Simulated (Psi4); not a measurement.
H$_{4}$Cl$_{4}$Ga$_{2}$N$_{2}$, singlet, geometry from GFN2-xTB (such geometries of metal compounds can be far from the true shape).

Here is a job for Psi4.
```
memory 2 GB

molecule mol {
0 1
  Ga    1.439201   -0.030956   -0.003874
  Ga   -1.439195    0.030982    0.005532
  N     0.031139    1.449338   -0.014789
  H     0.041397    2.051418   -0.840349
  H     0.047088    2.066957    0.799163
  Cl    2.387569   -0.022362    1.841625
  Cl    2.358146   -0.079854   -1.863294
  N    -0.031081   -1.449090    0.030682
  H    -0.047220   -2.076644   -0.775587
  H    -0.041096   -2.040999    0.863609
  Cl   -2.374240    0.080103    1.857185
  Cl   -2.371520    0.021920   -1.847839
}

set basis 6-311g**
set reference rhf

energy('scf')
print_variables()
```

Task: What does this run give for the nuclear repulsion energy, total energy, number of basis functions?

Result: 
The nuclear repulsion energy is 1668.3045 Eh and the total energy comes out as -5796.0697 Eh. The number of basis functions is 252.
